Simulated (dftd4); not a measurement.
iodobenzene (C6H5I), singlet, geometry from GFN2-xTB.

dftd4 was given this input:
```
$ dftd4 mol.xyz --func b97d --charge 0 --json dftd4.json --noedisp --property

# file mol.xyz
12

I      1.54919695     0.03420280    -0.00953362
C     -0.57031496    -0.01259128     0.00350967
C     -1.22206122    -1.23170619    -0.01879237
C     -2.60641154    -1.25603278    -0.01013698
C     -3.32591525    -0.07342877     0.02046738
C     -2.65898166     1.13978468     0.04253974
C     -1.27490491     1.17657876     0.03415847
H     -0.66116375    -2.15343602    -0.04264636
H     -3.12044666    -2.20537541    -0.02746069
H     -4.40514882    -0.09725583     0.02710889
H     -3.21416063     2.06552145     0.06644330
H     -0.75498107     2.12217071     0.05136119
```

Problem. What is the computed partial charges in atom order (D4 for b97d run with dftd4)?

Solution. I1 -0.16, C2 0.00, C3 -0.07, C4 -0.10, C5 -0.10, C6 -0.10, C7 -0.07, H8 0.12, H9 0.12, H10 0.12, H11 0.12, H12 0.12

Problem. Predict the dispersion energy from D4 for b97d.

Solution. -36.37 kcal/mol
